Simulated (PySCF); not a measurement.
Gas-phase reaction: Si(OH)₃OCH₃ + HCHO (formaldehyde) = CH₃Si(OH)₃ + 2 H + CO₂

Energies from PySCF, thermal terms from the rigid-rotor harmonic-oscillator model, ideal gas at 1 bar. † marks an energy on the PBE0/def2-TZVP geometry and frequencies. MP2 freezes the core. Open shells (unrestricted): H (multiplicity 2); the rest are closed-shell singlets. Si(OH)₃OCH₃, CH₃Si(OH)₃: computed as isolated molecules; such fragments, hydroxides, amides, oligomers or adducts are transient or little studied in the gas. MP2 isn't extrapolated to the basis-set limit.

MP2/def2-SVP† gives ΔH°(298 K) = 312 kJ.

Q: What do ωB97X-V/def2-TZVP†, r2SCAN/def2-TZVP†, PBE/def2-TZVP† give?

A: ωB97X-V/def2-TZVP†: 388 kJ; r2SCAN/def2-TZVP†: 365 kJ; PBE/def2-TZVP†: 345 kJ. For scale, ΔH°(298 K) is 312 kJ at this level, 389 kJ at ωB97M-V/def2-TZVP†, and runs from 285 to 469 kJ over the 18 levels computed.
